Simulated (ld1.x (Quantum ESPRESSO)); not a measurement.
## Building the RRKJ potential for Sb (Z = 51) (PBE, scalar-relativistic).

| Quantity | Value |
| --- | --- |
| Element | Sb (Z = 51) |
| Generator | ld1.x (Quantum ESPRESSO) 7.5 |
| Type | norm-conserving RRKJ (Kleinman–Bylander form) |
| Functional | PBE |
| Relativity | scalar-relativistic |
| Frozen core | [Kr] 4d10 |
| Valence charge | 5 |
| Reference configuration | 5s2 5p0 (charge +3) |
| Partial waves | 5s (bound): rc 1.55 bohr; 5d channel at 0.05 Ry: rc 1.20 bohr; 5p (bound, empty): rc 1.60 bohr |
| Local potential | the p channel |
| Core correction | none |
| rho0 | 0.005 |

All-electron outer shells of the reference configuration (PBE, scalar-relativistic, ld1.x):

```
shell  level (eV)  outermost node (bohr)  outermost maximum (bohr)
   5s      -38.91                   0.94                      1.81
   5p      -28.86                   1.03                      2.10
```

**Question.** Does this generation succeed?

**Answer.** No. ld1.x (Quantum ESPRESSO) 7.5 stopped with "compute_chi: n is too large": the Bessel-function wave could not be built (negative determinant in compute_phi), and the routine for χ then failed on it.

Cost: the calculation behind this lasted 0.09 s of wall time on one thread (processor not recorded).
